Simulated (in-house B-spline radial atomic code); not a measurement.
## Rn: [Xe] 4f14 5d10 6s2 6p6

Level of theory: Dirac-Kohn-Sham CAM-B3LYP, spherical fractional occupations, exact exchange averaged over the configuration, Fermi nucleus of rms radius 5.6915 fm; calculated with an all-electron radial atomic-structure program (B-spline basis).

Z_r = [3n² - l(l+1)]/(2<r>); Z_e = n√(-2ε); the last column is Slater's effective charge. Values are occupation-weighted means over j. An effective charge above Z reflects the relativistic contraction of the inner shells.

| shell | electrons | ε (eV) | <r> (bohr) | Z_r | Z_e | Slater |
| --- | --- | --- | --- | --- | --- | --- |
| 1s | 2 | -98502 | 0.01505 | 99.70 | 85.09 | 85.70 |
| 2s | 2 | -17956 | 0.06252 | 95.96 | 72.66 | 81.85 |
| 2p | 6 | -15444 | 0.05732 | 87.24 | 67.38 | 81.85 |
| 3s | 2 | -4419.2 | 0.1625 | 83.07 | 54.07 | 74.75 |
| 3p | 6 | -3694.6 | 0.1646 | 75.94 | 49.44 | 74.75 |
| 3d | 10 | -2905.1 | 0.1506 | 69.72 | 43.84 | 64.85 |
| 4s | 2 | -1062.8 | 0.3565 | 67.32 | 35.35 | 58.25 |
| 4p | 6 | -821.39 | 0.3796 | 60.59 | 31.08 | 58.25 |
| 4d | 10 | -529.49 | 0.3988 | 52.66 | 24.95 | 46.85 |
| 4f | 14 | -223.74 | 0.4075 | 44.17 | 16.22 | 35.45 |
| 5s | 2 | -208.39 | 0.7708 | 48.65 | 19.57 | 28.35 |
| 5p | 6 | -136.42 | 0.8684 | 42.03 | 15.83 | 28.35 |
| 5d | 10 | -50.193 | 1.079 | 31.97 | 9.60 | 14.85 |
| 6s | 2 | -25.539 | 1.889 | 28.59 | 8.22 | 8.25 |
| 6p | 6 | -10.467 | 2.468 | 21.47 | 5.26 | 8.25 |

The least bound orbital is 6p3/2 at -9.167 eV, and it is also the most diffuse (<r> = 2.588 bohr).

Spin-orbit splittings of the orbital energies (j = l + 1/2 above j = l - 1/2 when positive): 2p 2752 eV, 3p 623.8 eV, 3d 130.4 eV, 4p 157.2 eV, 4d 29.35 eV, 4f 7.082 eV, 5p 32.93 eV, 5d 4.49 eV, 6p 3.899 eV.

For the 1s electron the small component carries 10.9 % of the norm, the zero-frequency Breit interaction raises the level by 404.4 eV, self-energy by 268 eV, and vacuum polarisation lowers it by 60.78 eV.

The calculation behind this took 26 s (wall time) on one thread (processor not recorded).
